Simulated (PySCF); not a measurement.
Geometry:
| atom | x (Å) | y (Å) | z (Å) |
| --- | --- | --- | --- |
| Ru1 | 0.008 | -0.008 | 0.003 |
| I2 | 0.061 | -0.004 | 2.725 |
| I3 | -0.045 | -0.008 | -2.719 |
| C4 | 1.962 | -0.020 | -0.035 |
| O5 | 3.094 | -0.027 | -0.057 |
| C6 | -1.946 | 0.004 | 0.034 |
| O7 | -3.077 | 0.010 | 0.050 |
| C8 | 0.021 | 1.947 | 0.002 |
| O9 | 0.031 | 3.078 | 0.001 |
| C10 | -0.002 | -1.963 | 0.010 |
| O11 | -0.008 | -3.094 | 0.016 |

Geometry: PBE0-D3(BJ)/def2-SVP; GIAO absolute shieldings from PySCF 2.14, gas phase, scalar relativity only through the core potential, averaged over equivalent atoms.

At wB97X-D/pcSseg-1 (def2-TZVP on I, def2-TZVP on Ru) (276 basis functions, 2 min wall time on 1 thread of an Arm Neoverse V1, shared host):
| atoms | σ (ppm) |
| --- | --- |
| C4/C6/C8/C10 | -30.6 |
| O5/O7/O9/O11 | -98.7 |

Question: What do these become at PBE0/pcSseg-1 (def2-TZVP on I, def2-TZVP on Ru)?

Answer: 
```
       atoms  σ at PBE0/pcSseg-1 (def2-TZVP on I, def2-TZVP on Ru)  change
C4/C6/C8/C10                                                 -27.9    +2.7
O5/O7/O9/O11                                                 -95.4    +3.3
```

The largest change is at O5/O7/O9/O11 (oxygen bonded to C). Cost: 276 basis functions, 120 s wall time on 1 thread of an Arm Neoverse V1, shared host.

I, Ru is described by an effective core potential, so it has no shielding of its own here; spin–orbit effects on the atoms bonded to it, which can be large, are absent, and the values of these neighbours are rough.
